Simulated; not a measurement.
Problem. All-electron atom: Po V in [Hg] (the NIST ground configuration). Method: scalar-relativistic Kohn-Sham, LDA (Slater exchange, Perdew-Wang correlation), spin-polarised, spherical densities, point nucleus; computed with a radial shooting solver on a logarithmic mesh with Libxc functionals. Some entries of the table are withheld. Estimate them.

orbital,occ.,eigenvalue (eV),<r^2> (bohr^2)
1s,2,-93259.86,0.0003355
2s,2,-16866.75,0.005075
2p,6,-14395.06,0.004361
3s,2,-4124.416,(1)
3p,6,-3421.066,0.03398
3d,10,-2725.547,0.02816
4s,2,-989.9847,0.1547
4p,6,(2),0.1778
4d,10,-499.8971,0.1981
4f,14,-214.6068,0.2189
5s,2,-213.0100,0.7307
5p,6,-147.0616,0.9502
5d,10,-73.6940,1.533
6s,2,-54.3717,3.926

Solution. 
(1) 3s <r^2> (bohr^2): 0.03261
(2) 4p eigenvalue (eV): -759.5882

Run time: the run behind this took 0.39 s on one thread of Arm Neoverse N1. The host was shared, so the time is rough.
